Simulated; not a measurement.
Isolated molecules relaxed with PBE0-D4/def2-TZVP; ΔE leaves out vibrations. CCSD(T)/CBS is the MP2 limit (def2-TZVPP, def2-QZVPP) plus CCSD(T) − MP2 in def2-TZVPP, frozen cores. DFT in def2-TZVPP. B3LYP here is the variant with VWN-RPA as its local correlation; programs differ in this. HSE06 is defined as in plane-wave codes. One conformer a species, not always the lowest.

Reaction (cleavage of the B–B bond): `BB(F)BF` + `CN[SiH2][SiH3]` → `BN(C)[SiH2][SiH3]` + `FBBF`

| level | ΔE (eV) |
| --- | --- |
| B3LYP-D4 | -1.79 |
| HSE06 | -1.71 |

Task: What does CCSD(T)/CBS give? (Best estimate.)

Result: the program gave: -1.84 eV. The listed levels differ from it by 0.05, 0.13 eV.

Largest T1 diagnostic among the species: 0.014.

At CCSD(T), def2-SVP lies −0.16 eV from the extrapolated value and def2-TZVPP −0.03 eV. In def2-TZVPP, CCSD(T) changes the Hartree–Fock value by −0.16 eV (the triples alone add −0.04 eV) and MP2 changes it by −0.25 eV. From BLYP to BHLYP (50 % exact exchange), in def2-TZVPP and without D4, ΔE moves by −0.08 eV.

CCSD(T)/CBS has its own doubt, a few kJ/mol and more with outer-core shells, so smaller differences from it don't rank the levels.

Wall times of runs on species here (6 to 15 atoms): PBE0-D4/def2-TZVPP single point (4 runs), 1.3 to 4.6 s each; PBE0-D4/def2-TZVP vibrational analysis (4 runs), 20 s to 4.5 min each. They ran on 2 to 4 threads of Arm Neoverse V1 or Arm Neoverse V2 (where recorded). Some hosts were shared, so the times are rough. The program was a development build.
